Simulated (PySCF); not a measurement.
HKO (SMILES [OH][K]), singlet, at a GFN2-xTB geometry (such geometries of metal compounds can be far from the true shape). Base run: HF/STO-3G in PySCF.

Here is a job for PySCF.
```python
from pyscf import gto, scf

mol = gto.Mole()
mol.atom = '''
    K    -0.515992   -0.253325   -0.435053
    O     1.047786    0.444316    0.880931
    H     1.421565    1.258641    1.218564
'''
mol.basis = 'sto-3g'
mol.charge = 0
mol.spin = 0
mol.verbose = 4
mol.build()

mf = scf.RHF(mol)
mf.kernel()
```

Each row names what was changed in the base input (with any setting that the change needs).

```csv
change,ΔE vs base (kcal/mol),<S^2>,SCF cycles,dipole (D)
base,0.000,0.000,9,6.19
charge = 1; multiplicity = 2,11.00,0.753,10,-
charge = 2; multiplicity = 1,459.0,0.000,8,-
charge = 0; multiplicity = 5; reference = restricted open-shell,310.3,6.000,19,8.91
charge = -1; multiplicity = 2; reference = restricted open-shell,110.1,0.750,11,-
charge = 0; multiplicity = 3,-4.68,2.004,10,3.60
charge = 1; multiplicity = 4,220.2,3.756,12,-
reference = unrestricted,0.000,0.000,14,6.20
charge = 0; multiplicity = 5,308.6,6.005,19,9.10
charge = 1; multiplicity = 4; reference = restricted open-shell,222.1,3.750,11,-
charge = -1; multiplicity = 2,109.6,0.756,11,-
```

Open shells are given as the SCF converged; they aren't shown to be the lowest states, and a large step between rows can be another state.

All states are at the same geometry, so the differences are vertical. Another spin state of an ion may lie lower. Anions depend strongly on diffuse functions, and one that lies above the neutral species isn't bound at this level. A row whose <S^2> is well above S(S+1) is a mixture of spin states.
